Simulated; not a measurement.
Input (CCSD(T)/STO-3G):

Input:
```yaml
crystal:
  periodic: [false, false, false]
  atoms:
    - {symbol: C, position_ang: [1.60391120, 0.16073343, 0.18610066]}
    - {symbol: C, position_ang: [0.41228043, -0.75592777, -0.11930399]}
    - {symbol: C, position_ang: [-0.88188314, -0.28173727, 0.50118615]}
    - {symbol: F, position_ang: [-1.31338605, 0.85857434, -0.39198877]}
    - {symbol: H, position_ang: [1.40617566, 1.16159398, -0.20643080]}
    - {symbol: H, position_ang: [1.73055133, 0.25306476, 1.26917995]}
    - {symbol: H, position_ang: [2.54163953, -0.20225055, -0.25993284]}
    - {symbol: H, position_ang: [0.36727516, -0.87762778, -1.22897383]}
    - {symbol: H, position_ang: [0.61502520, -1.75524129, 0.29544465]}
    - {symbol: H, position_ang: [-1.64604341, -1.04511844, 0.25071497]}
basis:
  gaussian:
    orbitals: STO-3G
total_charge: -1
magnetization: {spin_polarized: false}
correlation: {method: ccsd_t, electrons: outside_noble_gas}
```

End of the output:

```
WARN dft: RAYON_NUM_THREADS=4 ignored (pool sized by the plan → 4); use --threads N
Functional definition: HF
integrals: 0.00 GiB planned
367 factors; integrals over basis functions are off by at most 3.4e-5 eV
mean field: 0.07 GiB planned
mean field evaluation 1: about -5807.1848 eV, gradient 1.9e1 eV
mean field evaluation 2: about -5807.4452 eV, gradient 1.9e1 eV
mean field evaluation 4: about -5809.0283 eV, gradient 1.5e0 eV
mean field evaluation 8: about -5809.0428 eV, gradient 3.3e-2 eV
mean field evaluation 16: about -5808.7940 eV, gradient 3.0e-1 eV
mean field -5809.04277216 eV, -213.4783843662 hartree, gradient 1.4e-6 eV, S^2 0.000000; 0 other end points of the search recorded, 0 dependent functions left out
4 core orbitals not correlated
reference -5809.04277216 eV, -213.4783843662 hartree; 13, 13 occupied and 9, 9 virtual orbitals, 367 factors
second order -4.21878606 eV of doubles, -0.00000000 eV of singles
coupled cluster: 0.05 GiB planned
cycle   1  -5.19141184 eV  change   -9.7e-1 eV  update   7.4e-2
cycle   2  -5.66816552 eV  change   -4.8e-1 eV  update   2.8e-2
cycle   3  -5.69672653 eV  change   -2.9e-2 eV  update   5.6e-3
cycle   4  -5.70071570 eV  change   -4.0e-3 eV  update   2.2e-3
cycle   5  -5.70075553 eV  change   -4.0e-5 eV  update   6.7e-4
cycle   6  -5.70067734 eV  change    7.8e-5 eV  update   2.8e-4
cycle   7  -5.70059123 eV  change    8.6e-5 eV  update   1.2e-4
cycle   8  -5.70059167 eV  change   -4.4e-7 eV  update   4.0e-5
cycle   9  -5.70060481 eV  change   -1.3e-5 eV  update   1.3e-5
perturbative correction -0.04827254 eV, -0.0017739832 hartree
Total energy: -5814.79164951 eV, -213.6896517123 hartree
```
